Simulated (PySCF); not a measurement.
PySCF was given this input:
```python
from pyscf import gto, scf, mp

mol = gto.M(
    atom='''
F    -0.86134566   -0.63254016   -1.02874238
C    -0.35035604   -0.00774362    0.01889747
F    -0.84407447    1.21875581    0.05006863
F    -0.74576507   -0.64039210    1.11088556
Cl    1.42134135    0.03141469   -0.07666418
''',
    basis='6-311+g(2d,p)',
    verbose=4,
)

mf = scf.RHF(mol)
mf.kernel()

pt = mp.MP2(mf, frozen=9)
pt.kernel()
print('E(MP2) = %.10f' % pt.e_tot)
```

What does this run give for the SCF-reference Mulliken (on the basis functions themselves) charges in atom order, SCF-reference HOMO-LUMO gap, SCF-reference HOMO energy?


The SCF-reference Mulliken (on the basis functions themselves) charges in atom order is F1 -0.34, C2 0.96, F3 -0.34, F4 -0.34, Cl5 0.07, the SCF-reference HOMO-LUMO gap is 15.76 eV and the SCF-reference HOMO energy is -13.82 eV.
